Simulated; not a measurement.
All-electron atom: Sr9+ in [Ar] 3d10 4s1 (the NIST ground configuration). Calculated with a radial shooting solver on a logarithmic mesh with Libxc functionals: non-relativistic Kohn-Sham, LB94 model potential, spin-polarised, spherical densities, point nucleus; open shells are filled with parallel spins first (spin-orbit coupling, left out, can overturn this in heavy ions); relativity is left out, which matters for an element this heavy.

Radial electron density D(r) = 4 pi r^2 rho(r):

```
   r/bohr * D(r) (the largest magnitude, 56.9, reaches the edge; | marks zero)
 0.001319 |*
 0.001499 |*
 0.001703 |*
 0.001936 |*
 0.002183 | *
 0.002481 | *
  0.00282 |  *
 0.003205 |   *
 0.003642 |    *
  0.00414 |     *
 0.004705 |      *
 0.005348 |        *
 0.006029 |          *
 0.006853 |            *
 0.007788 |               *
 0.008852 |                  *
  0.01006 |                     *
  0.01143 |                        *
    0.013 |                            *
  0.01477 |                                *
  0.01665 |                                    *
  0.01893 |                                       *
  0.02151 |                                          *
  0.02445 |                                           *
  0.02779 |                                            *
  0.03158 |                                            *
   0.0359 |                                           *
   0.0408 |                                         *
    0.046 |                                       *
  0.05228 |                                     *
  0.05942 |                                     *
  0.06753 |                                      *
  0.07676 |                                         *
  0.08724 |                                             *
  0.09915 |                                                  *
   0.1127 |                                                     *
   0.1271 |                                                      *
   0.1444 |                                                    *
   0.1641 |                                               *
   0.1865 |                                         *
    0.212 |                                    *
    0.241 |                                *
   0.2739 |                                *
   0.3113 |                                  *
   0.3509 |                                     *
   0.3989 |                                      *
   0.4533 |                                    *
   0.5152 |                                *
   0.5856 |                         *
   0.6656 |                 *
   0.7564 |           *
   0.8597 |      *
   0.9694 |   *
    1.102 |  *
    1.252 | *
    1.423 |*
    1.617 *
    1.838 *
    2.089 *
    2.375 *
    2.677 *
    3.043 *
```

D(r) has 3 maxima, at r = 0.0287, 0.126, 0.402 bohr, and minima at 0.0580, 0.261 bohr, inside which lie 2.07, 11.27 electrons.

Cost: the calculation behind this took 7.7 s on one thread (processor not recorded).
